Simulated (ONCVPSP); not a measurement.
Pseudopotential generation for Tm (Z = 69): ONCV, PW91, fully relativistic.

| Property | Result |
| --- | --- |
| Element | Tm (Z = 69) |
| Generator | ONCVPSP 4.0.1 |
| Type | optimised norm-conserving Vanderbilt (ONCV) |
| Functional | PW91 |
| Relativity | fully relativistic |
| Frozen core | [Xe] |
| Valence charge | 15 |
| Reference configuration | 4f13 6s1 6p1 |
| Partial waves | 6s: rc 3.15 bohr, ncon 4, nbas 8, qcut 2.4 1/bohr, 2 projectors, debl 3.4 Ha; 6p: rc 4.00 bohr, ncon 5, nbas 9, qcut 2 1/bohr, 2 projectors, debl 3 Ha; d scattering state at 0.04 Ha: rc 4.40 bohr, ncon 3, nbas 6, qcut 2.6 1/bohr, 3 projectors, debl 1.7 Ha; 4f: rc 0.75 bohr, ncon 4, nbas 8, qcut 26.9 1/bohr, 2 projectors, debl 1.1 Ha |
| Local potential | polynomial inside 0.50 bohr (lpopt 5, dvloc0 0 Ha) |
| Core correction | Teter function, fcfact 4, rcfact 1.1 |

Open shells are filled in proportion to 2j + 1.

Question: Is a potential produced?

Answer: No. ONCVPSP 4.0.1 stopped with "ERROR pspot: first pseudo wave function has node, program will stop": the optimised pseudo-wave of the first projector has a node, so the radial equation cannot be inverted for a potential. It happened in the s channel.

The ONCVPSP run behind this lasted 0.71 s of wall time on one thread (processor not recorded).
